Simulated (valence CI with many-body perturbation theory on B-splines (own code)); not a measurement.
Values are calculated unless marked as measured or tabulated.
Ra LVII: magnetic and hyperfine properties of the levels

Method: configuration interaction combined with many-body perturbation theory (CI+MBPT): four valence electrons over a frozen Dirac-Fock core [Ar] 3d10, radial functions for each j: 11 s, 11 p, 10 d, 8 f, 5 g, 2 h, with the one-electron correlation potential Σ1 (screened to all orders), the two-electron term Σ2, the three-electron term Σ3, Breit, model QED; selected single and double excitations, second order for the rest, scaled by the run's own slope (own B-spline code, finite nucleus).

The last digits are not significant, and no measured levels were compared; by estimate large intervals hold to a few tenths of a per cent, small ones and those within an open d or f shell to about a per cent. Among the levels kept, up to 450 cm⁻¹ of a level comes from second order outside the variational space, and about a tenth of that is noise between levels of different J, which matters for small intervals.

A/g_I is the dipole constant over the nuclear g factor μ/I (μ in nuclear magnetons, uniformly magnetised nucleus), B/Q the quadrupole constant per barn. Both hold the static response of the core; the bare values leave it out. Large factors of s and p1/2 electrons are usually good to 5 to 10 %; those of open d and f shells near neutrality can be off by tens of per cent, and small factors of p3/2, d and f electrons come from cancelling terms and can be off by a factor of two or in sign, in half-filled shells by more. B is blank for J = 1/2, where it vanishes, and for nearly pure S terms. Energies count from the lowest level. Levels with J = 0 are left out.

Levels are named by their leading jj configuration (3d3/2^4 stands for four electrons in 3d with j = 3/2), which in mixed levels can hold well under half, so a name can repeat and another be missing. Letters in brackets count levels of one name in rising energy.

```csv
Level,E (× 10³ cm⁻¹),g,A/g_I (MHz),A/g_I bare,B/Q (MHz/b),B/Q bare
(4s^2 4p1/2 4p3/2) J=1,1926.1,1.494,-206000,-202000,124000,121000
(4s^2 4p1/2 4p3/2) J=2,1970.0,1.166,440000,428000,231000,225000
(4s 4p1/2^2 4p3/2) J=2,3012.1,1.527,1100000,1070000,235000,228000
(4s 4p1/2^2 4p3/2) J=1,3162.4,1.099,-847000,-824000,144000,140000
(4s^2 4p1/2 4d3/2) J=2,3565.4,0.756,397000,388000,51000,50500
(4s^2 4p1/2 4d3/2) J=1,3762.2,0.845,-309000,-299000,23600,23400
(4s^2 4p3/2^2) J=2,3930.0,1.319,119000,115000,16300,15900
(4s^2 4p1/2 4d5/2) J=2,4073.7,1.290,-183000,-177000,31400,31000
(4s^2 4p1/2 4d5/2) J=3,4083.4,1.110,258000,252000,34200,33900
(4s 4p1/2^2 4d3/2) J=1,4664.0,0.451,-944000,-916000,22100,21900
(4s 4p1/2^2 4d3/2) J=2,4704.3,1.129,1040000,1010000,42100,41700
(4s 4p1/2 4p3/2^2) J=2 [a],4896.3,1.548,703000,683000,53500,52100
(4s 4p1/2 4p3/2^2) J=3,4989.3,1.320,977000,950000,8310,8190
(4s 4p1/2 4p3/2^2) J=1 [a],5127.7,1.297,1130000,1100000,-177000,-172000
(4s 4p1/2 4p3/2^2) J=2 [b],5143.0,1.084,-7820,-8010,-25500,-24900
(4s 4p1/2^2 4d5/2) J=3,5145.1,1.344,689000,672000,37400,37000
(4s 4p1/2 4p3/2^2) J=1 [b],5158.1,1.346,378000,367000,129000,126000
(4s 4p1/2^2 4d5/2) J=2,5228.1,1.031,-623000,-604000,25900,25800
(4s^2 4p3/2 4d3/2) J=2,5658.6,1.050,63200,61800,-9160,-8890
(4s^2 4p3/2 4d3/2) J=3,5676.8,1.087,97000,94900,271000,265000
(4s^2 4p3/2 4d3/2) J=1,5678.3,1.105,103000,100000,-115000,-112000
(4s^2 4p1/2 4f5/2) J=3,5845.4,0.819,238000,232000,15600,14100
(4s^2 4p1/2 4f5/2) J=2,5908.6,0.876,-227000,-219000,5740,4760
(4s^2 4p3/2 4d5/2) J=4,5961.6,1.243,58500,57300,299000,291000
(4s^2 4p1/2 4f7/2) J=3,6007.6,1.196,-155000,-150000,6200,4450
(4s^2 4p1/2 4f7/2) J=4,6010.0,1.080,186000,182000,5080,3140
(4s^2 4p3/2 4d5/2) J=2,6014.7,1.236,48400,48100,-162000,-158000
(4s^2 4p3/2 4d5/2) J=3,6142.6,1.203,63600,62400,-5140,-4480
(4s^2 4p3/2 4d5/2) J=1,6176.3,1.070,-29900,-26400,38500,37700
(4p1/2^2 4p3/2^2) J=2,6221.7,1.303,133000,129000,22800,22200
(4s 4p1/2 4p3/2 4d3/2) J=1 [a],6498.4,1.134,414000,403000,-116000,-113000
(4s 4p1/2 4p3/2 4d3/2) J=2 [a],6503.8,1.084,334000,325000,-49100,-47900
(4s 4p1/2 4p3/2 4d3/2) J=3 [a],6533.4,1.134,613000,596000,72800,71200
(4s 4p1/2 4p3/2 4d3/2) J=4,6619.9,1.164,740000,720000,228000,223000
```

Time and hardware: the calculation behind this needed 2.5 min (wall time) on one thread of Arm Neoverse V1. The host was shared, so the time is rough.
